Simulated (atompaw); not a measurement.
How hard is this holmium PAW (atompaw) potential?

Ho (Z = 67), PAW, made with atompaw 4.2.0.5 (PBEsol, scalar-relativistic). Core [Kr] 4d10, reference 4f11 5s2 5p6 5d0 6s1.75 6p0 (charge +0.25). Waves: 5s (bound): rc 1.45 bohr; 6s (bound): rc 2.10 bohr; 5p (bound): rc 1.85 bohr; 6p (bound, empty): rc 3.00 bohr; 5d (bound, empty): rc 3.00 bohr; 5d channel at 1.65 Ry: rc 3.00 bohr; 4f (bound): rc 0.75 bohr; 4f channel at 1.45 Ry: rc 0.75 bohr. Local part: troulliermartins scheme with l = 4 at 0.5 Ry, radius 2.25 bohr. Core correction: smooth core density matched at 2.20 bohr. Augmentation charge: sinc compensation charge, radius 2.95 bohr; PAW radius 3.00 bohr; waves and projectors: modrrkj vanderbiltortho.

The pseudo-atom Hamiltonian at the reference potential is diagonalised in spherical Bessel functions j_l(qr) that vanish at 20 bohr, with q² up to the cutoff. All-electron valence levels (Ry): 5s -3.8181, 6s -0.3699, 5p -2.0157, 6p -0.1567, 5d -0.1748, 4f -0.3455.

Problem. How do the lowest levels (Ry) of each channel move with the cutoff, and are there ghosts?

Solution.

```json
{"cutoff (Ry)": "8", "s #1": "-3.7989", "s #2": "-0.3662", "p #1": "-1.6115", "p #2": "-0.1533", "d #1": "-0.1738", "f #1": "0.0591", "Σ f·Δε (mRy)": "6917.2"}
{"cutoff (Ry)": "25", "s #1": "-3.8172", "s #2": "-0.3699", "p #1": "-2.0152", "p #2": "-0.1567", "d #1": "-0.1748", "f #1": "0.0590", "Σ f·Δε (mRy)": "4451.9"}
{"cutoff (Ry)": "50", "s #1": "-3.8180", "s #2": "-0.3699", "p #1": "-2.0156", "p #2": "-0.1567", "d #1": "-0.1748", "f #1": "0.0590", "Σ f·Δε (mRy)": "4447.7"}
{"cutoff (Ry)": "100", "s #1": "-3.8181", "s #2": "-0.3699", "p #1": "-2.0157", "p #2": "-0.1567", "d #1": "-0.1748", "f #1": "0.0588", "Σ f·Δε (mRy)": "4445.2"}
{"cutoff (Ry)": "180", "s #1": "-3.8181", "s #2": "-0.3699", "p #1": "-2.0157", "p #2": "-0.1567", "d #1": "-0.1748", "f #1": "-0.3209", "Σ f·Δε (mRy)": "268.0"}
{"cutoff (Ry)": "400", "s #1": "-3.8181", "s #2": "-0.3699", "p #1": "-2.0157", "p #2": "-0.1567", "d #1": "-0.1748", "f #1": "-0.3453", "Σ f·Δε (mRy)": "0.0"}
```

Result: no extra level below or beside the all-electron valence levels (s, p, d, f tested); 10 mRy is reached at 260 Ry and 1 mRy at 300 Ry.

Cost: the atompaw run behind this took 15 s of wall time on one thread (processor not recorded).
